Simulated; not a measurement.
C2H8BFS. The species carries charge 0 and has multiplicity 1. The bonds changed during the relaxation, so this is another structure than the one it started from. The structure was optimised at the PBE0-D4/def2-TZVP level. It is one conformer, not always the lowest.

```xyz
13

C    -0.635   -1.016   -1.117
B     0.269    0.148   -0.591
C     1.597   -0.048    0.215
F    -0.032    1.394   -0.992
S    -1.526    0.712    1.987
H    -0.711   -1.840   -0.406
H    -0.171   -1.428   -2.023
H    -1.637   -0.684   -1.395
H     1.521   -0.851    0.952
H     1.936    0.865    0.707
H     2.386   -0.347   -0.488
H    -0.727    1.784    2.107
H    -2.270    1.311    1.044
```

What is the dipole moment at B3LYP/def2-TZVPP? (Estimate.)

The program gave: 0.38 D, with components (0.12, -0.26, 0.24) D in this frame, pointing from negative to positive charge.

And with PBE, r2SCAN, ωB97M-V? (An estimate is asked.)

The program gave: PBE 0.31 D, r2SCAN 0.31 D, ωB97M-V 0.36 D.

Give the Mulliken charges with B3LYP, PBE, ωB97M-V in def2-TZVPP. (An estimate is asked.)

The program gave:
| atom | B3LYP | PBE | ωB97M-V |
| --- | --- | --- | --- |
| C1 | -0.34 | -0.36 | -0.37 |
| B2 | 0.32 | 0.28 | 0.25 |
| C3 | -0.34 | -0.36 | -0.38 |
| F4 | -0.26 | -0.22 | -0.25 |
| S5 | -0.21 | -0.21 | -0.21 |
| H6 | 0.10 | 0.11 | 0.12 |
| H7 | 0.09 | 0.11 | 0.11 |
| H8 | 0.09 | 0.10 | 0.11 |
| H9 | 0.10 | 0.11 | 0.12 |
| H10 | 0.09 | 0.10 | 0.11 |
| H11 | 0.09 | 0.11 | 0.12 |
| H12 | 0.12 | 0.13 | 0.13 |
| H13 | 0.13 | 0.13 | 0.14 |

B3LYP here is the variant with VWN-RPA as its local correlation; programs differ in this.

Wall-clock times of runs on this molecule (13 atoms): PBE0-D4/def2-TZVPP single point, 2.6 s; B97M-V/def2-TZVPP single point, 8 s; wB97M-V/def2-TZVPP single point, 10 s; PBE0-D4/def2-TZVP relaxation, 2.1 min; PBE0-D4/def2-TZVP vibrational analysis, 2.6 min. They ran on 4 threads of Arm Neoverse V2. The hosts were shared, and the program was a development build.
